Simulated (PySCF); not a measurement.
**Calibrating a computed deprotonation enthalpy (ΔH)**

Computed at ωB97X-D3(BJ)/ma-def2-TZVP // PBE0-D3(BJ)/ma-def2-SVP with PySCF (density fitting, grid level 2). The prefix ma- adds one diffuse s and one diffuse p function on all atoms but H. Zero-point and thermal terms (298.15 K, 1 bar) come from unscaled PBE0-D3(BJ)/ma-def2-SVP harmonic frequencies, with soft modes damped to free rotors in the entropy.

```csv
molecule,computed / kJ/mol,measured / kJ/mol
"1,1,1-trifluoroacetone, `CC(=O)C(F)(F)F` (C3H3F3O)",1474,1464
`C#CC(F)(F)F` (C3HF3),1491,1486
"2,2,2-trifluoroethanol, `OCC(F)(F)F` (C2H3F3O)",1516,1513
"ethylgermane, `C[CH2][GeH3]` (C2H8Ge)",1548,1532
"trifluoroacetaldehyde, `O=CC(F)(F)F` (C2HF3O)",1552,1623
"methyltrifluorosilane, `C[Si](F)(F)F` (CH3F3Si)",1572,?
`CB(C)C` (C3H9B),1578,1532
"trimethylsilyl fluoride, `C[Si](C)(C)F` (C3H9FSi)",1629,1625
"methylene fluoride, `FCF` (CH2F2)",1671,1628
```

Fit a straight line to the complete rows and predict the measured value of methyltrifluorosilane, `C[Si](F)(F)F` (CH3F3Si).

measured = 242.1 + 0.84·computed (8 points, rms 32 kJ/mol, correlation 0.855). At 1572 this gives 1563 kJ/mol; the measured value is 1548 kJ/mol, so the fit is off by 15.

Measured values: NIST Chemistry WebBook, evaluated or the median of agreeing entries.

trifluoroacetaldehyde, trimethylborane, methylene fluoride: the gap is larger than usual, and may come from another state, site, conformer or species, from the functional or basis, or from an outlying measurement.

(methyltrifluorosilane) Run with `OMP_NUM_THREADS=1 python redox_run.py task.json out` on 1 thread of Arm Neoverse V2, a shared host. Structures, frequencies and single points: 3.6 min of wall time.
